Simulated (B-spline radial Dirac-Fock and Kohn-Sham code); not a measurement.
Diagram lines of Bk⁺

System: the Bk⁺ ion in the configuration 1s2 2s2 2p6 3s2 3p6 3d10 4s2 4p6 4d10 4f14 5s2 5p6 5d10 5f8 6s2 6p6 7s2 (an excited configuration).

Model: Dirac-Fock energy differences between relaxed states, corrected for Breit and QED terms. Program: an atomic code on a B-spline grid. A line energy is the difference of two single-hole energies; the list is a selection of electric-dipole transitions between resolved j subshells. Correlation and solid-state effects are left out.

```tsv
line	energy (eV)	wavelength (Å)
K-P3	131531.8	0.094262
K-P2	131518.4	0.094271
K-O3	131298.8	0.094429
K-O2	131221.2	0.094485
K-N3	130294.4	0.095157
K-N2	129980.6	0.095387
K-M3	126563.8	0.097962
K-M2	125401.3	0.098870
K-L3	112114.6	0.11059
K-L2	107178.6	0.11568
L1-P3	25249.1	0.49104
L1-P2	25235.7	0.49130
L1-O3	25016.1	0.49562
L1-O2	24938.5	0.49716
L2-Q1	24377.1	0.50861
L2-P1	24314.3	0.50992
L2-O4	24235.8	0.51157
L1-N3	24011.7	0.51635
L2-O1	23965.2	0.51735
L1-N2	23697.9	0.52319
L2-N4	23410.7	0.52960
L2-N1	22615.1	0.54824
L1-M3	20281.1	0.61133
L2-M4	20015.0	0.61946
L3-Q1	19441.1	0.63774
L3-P1	19378.3	0.63981
L3-O5	19311.6	0.64202
L3-O4	19299.8	0.64241
L1-M2	19118.6	0.64850
L3-O1	19029.2	0.65155
```

Values without a named source are computed, but for edge energies of neutral atoms, which are taken from tables.
